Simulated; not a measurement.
Ligand-field states of Fe(mmp)2 (C₁₀H₂₂FeO₄) at its r2SCAN-D4/def2-SVP geometry (relaxed as a quintet).

```xyz
37

Fe   -0.284   -0.383   -0.177
O     0.524   -1.486    1.077
C     1.764   -2.056    0.777
C     1.559   -3.377    0.021
C     2.550   -2.288    2.069
C     2.548   -1.064   -0.110
O     1.641   -0.621   -1.123
C     2.130    0.383   -1.997
H     0.903   -4.031    0.616
H     1.065   -3.184   -0.945
H     2.509   -3.903   -0.170
H     2.010   -3.014    2.696
H     2.626   -1.344    2.632
H     3.564   -2.676    1.879
H     3.438   -1.523   -0.582
H     2.869   -0.189    0.491
H     1.268    0.726   -2.586
H     2.917   -0.025   -2.656
H     2.540    1.236   -1.425
O    -1.029    0.805   -1.391
C    -2.092    1.613   -0.982
C    -3.419    0.866   -1.181
C    -2.081    2.920   -1.777
C    -1.898    1.941    0.515
O    -1.577    0.707    1.163
C    -1.257    0.795    2.542
H    -3.490    0.539   -2.229
H    -3.446   -0.030   -0.540
H    -4.294    1.494   -0.943
H    -2.244    2.697   -2.843
H    -1.098    3.407   -1.679
H    -2.864    3.621   -1.442
H    -2.803    2.379    0.978
H    -1.051    2.644    0.644
H    -0.872   -0.192    2.832
H    -2.153    1.056    3.133
H    -0.473    1.555    2.714
```

CASSCF(6,5) on the Fe 3d shell in def2-SVP, averaged with equal weights over 5 quintets and 12 triplets and 6 singlets, then SC-NEVPT2; no spin–orbit coupling. The space holds no ligand orbitals and no second d shell, so covalent complexes are described poorly.

Question: Estimate the states' energies above the lowest.

Answer: 
| state | CASSCF (eV) | NEVPT2 (eV) |
| --- | --- | --- |
| quintet 1 | 0.00 | 0.00 |
| quintet 2 | 0.10 | 0.16 |
| quintet 3 | 0.64 | 0.68 |
| quintet 4 | 0.70 | 0.85 |
| quintet 5 | 1.96 | 2.09 |
| triplet 1 | 1.80 | 1.46 |
| triplet 2 | 1.88 | 1.60 |
| triplet 3 | 2.10 | 1.87 |
| triplet 4 | 2.38 | 2.20 |
| triplet 5 | 2.66 | 2.48 |
| triplet 6 | 2.71 | 2.51 |
| triplet 7 | 2.83 | 2.69 |
| triplet 8 | 3.03 | 2.79 |
| triplet 9 | 3.03 | 2.82 |
| triplet 10 | 3.07 | 2.81 |
| triplet 11 | 3.08 | 2.93 |
| triplet 12 | 3.34 | 3.26 |
| singlet 1 | 3.19 | 2.78 |
| singlet 2 | 3.29 | 2.97 |
| singlet 3 | 3.37 | 2.98 |
| singlet 4 | 3.51 | 3.29 |
| singlet 5 | 3.52 | 3.33 |
| singlet 6 | 3.97 | 3.66 |
The lowest NEVPT2 state is a quintet. Hardware: 2 threads of AMD EPYC 7R13 on a shared host and a share (18 GiB) of an NVIDIA H100 80GB HBM3. Wall time 9.6 min, peak host memory 3.3 GiB.
